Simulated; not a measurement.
The same substitution along the group B, Al, Ga, In.

Isolated molecules relaxed with PBE0-D4/def2-TZVP; ΔE leaves out vibrations. CBS: MP2 limit from def2 TZ/QZ plus the TZ coupled-cluster correction, frozen cores. This one scheme is used for every species. Double bonds are as drawn, so ΔE can hold a change between cis and trans. Functionals use def2-TZVPP. Elements past krypton have def2 core potentials. For Br, Ga, In outer-core shells are correlated without core-valence functions, which leaves a few kJ/mol of doubt a bond. Scalar relativity is left out up to krypton. One conformer a species, not always the lowest.

```json
{"reaction": "`CCB(Cl)Cl` + `N=CBr` → `C/N=C\\Br` + `CB(Cl)Cl`", "r2SCAN-D4 (kcal/mol)": "-3.2", "HF/CBS(def2) (kcal/mol)": "-0.2", "ωB97X-V (kcal/mol)": "-0.8", "CCSD(T)/CBS(def2) (kcal/mol)": "-1.1"}
{"reaction": "`C[CH2][Al]([Cl])[Cl]` + `N=CBr` → `C/N=C\\Br` + `[CH3][Al]([Cl])[Cl]`", "r2SCAN-D4 (kcal/mol)": "-5.3", "HF/CBS(def2) (kcal/mol)": "-2.2", "ωB97X-V (kcal/mol)": "-2.9", "CCSD(T)/CBS(def2) (kcal/mol)": "-3.4"}
{"reaction": "`C[CH2][Ga]([Cl])[Cl]` + `N=CBr` → `C/N=C\\Br` + `[CH3][Ga]([Cl])[Cl]`", "r2SCAN-D4 (kcal/mol)": "-4.0", "HF/CBS(def2) (kcal/mol)": "-1.4", "ωB97X-V (kcal/mol)": "-1.9", "CCSD(T)/CBS(def2) (kcal/mol)": "-1.9"}
{"reaction": "`C[CH2][In]([Cl])[Cl]` + `N=CBr` → `C/N=C\\Br` + `[CH3][In]([Cl])[Cl]`", "r2SCAN-D4 (kcal/mol)": "-3.9", "HF/CBS(def2) (kcal/mol)": "-1.6", "ωB97X-V (kcal/mol)": "-2.1", "CCSD(T)/CBS(def2) (kcal/mol)": "-1.9"}
```

Largest T1 diagnostic: 0.012, for `[CH3][In]([Cl])[Cl]`.

Wall-clock times of runs on species here (5 to 10 atoms): PBE0-D4/def2-TZVPP single point (10 runs), 1.6 to 12 s each on 2 to 4 threads; PBE0-D4/def2-TZVP vibrational analysis (9 runs), 40 s to 3.9 min each on 2 to 4 threads, plus one NVIDIA H100 GPU for one of the runs. They ran on various AMD EPYC, Arm Neoverse and Intel Xeon processors. The hosts and some GPUs were shared, so the times are rough. The program was a development build.
